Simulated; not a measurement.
Compare A (`[CH3][AlH][O][SiH2]C`) with its isomer B (`C[O][Al]([CH3])[SiH3]`).

Calculated with an electronic-structure code (gas phase, PBE0-D4/def2-TZVP geometries, no zero-point term in ΔE). CBS: MP2 limit from def2 TZ/QZ plus the TZ coupled-cluster correction, frozen cores. Functionals use def2-TZVPP. B3LYP here is the variant with VWN-RPA as its local correlation; programs differ in this. One conformer a species, not always the lowest.

A:

```xyz
14

C    -0.369   -1.967    1.603
Al    1.259   -1.050    1.065
O     1.173    0.214   -0.048
Si    0.692    1.339   -1.117
C    -1.167    1.413   -1.244
H    -1.254   -1.333    1.502
H    -0.315   -2.322    2.636
H    -0.533   -2.850    0.975
H     2.700   -1.429    1.598
H     1.213    2.669   -0.694
H     1.267    1.018   -2.454
H    -1.578    0.454   -1.569
H    -1.618    1.670   -0.282
H    -1.470    2.173   -1.971
```

B:

```xyz
14

C     0.7344   -2.3109   -0.4525
O     0.2355   -1.4117    0.4916
Al   -0.1875    0.2261    0.4785
C    -0.8510    0.9897    2.1382
Si    0.0667    1.4694   -1.6303
H     1.6826   -2.7348   -0.1051
H     0.0307   -3.1379   -0.5954
H     0.9106   -1.8432   -1.4299
H    -0.9097    0.2402    2.9308
H    -1.8472    1.4229    2.0036
H    -0.2027    1.8009    2.4841
H    -1.2629    1.7882   -2.2304
H     0.8417    0.7266   -2.6657
H     0.7586    2.7745   -1.4173
```

Q: Which isomer does CCSD(T)/CBS put lower? Give the gap. (An estimate is asked.)

A: Computed: A, by 209.0 kJ/mol.

Q: Give E(B) − E(A) in kJ/mol with PBE-D4, PBE0-D4, MP2/def2-TZVPP, B3LYP, ωB97M-V, B3LYP-D4, CCSD(T)/def2-TZVPP. (Best estimate.)

A: The calculation gave: PBE-D4 176.6, PBE0-D4 188.5, MP2/def2-TZVPP 219.8, B3LYP 199.0, ωB97M-V 211.2, B3LYP-D4 201.0, CCSD(T)/def2-TZVPP 204.0. None reverses the order clearly.

Largest T1 diagnostic: 0.013.

From PBE to PBE0 (25 % exact exchange), in def2-TZVPP and without D4, E(B) − E(A) moves by +12.2 kJ/mol.

Wall-clock times of runs on species here (14 atoms): PBE-D4/def2-TZVPP single point (2 runs), 1.3 to 3.3 s each; PBE0-D4/def2-TZVPP single point (2 runs), 1.4 to 3.9 s each; wB97M-V/def2-TZVPP single point (2 runs), 4.9 to 13 s each; B97M-V/def2-TZVPP single point, 9.5 s; PBE0-D4/def2-TZVP vibrational analysis, 3.8 min; CCSD(T)/def2-TZVPP single point (2 runs), 3 to 7.6 min each. They ran on 4 threads of AMD EPYC 9R45 or Intel Xeon Platinum 8259CL. The hosts were shared with other jobs. The program was a development build.
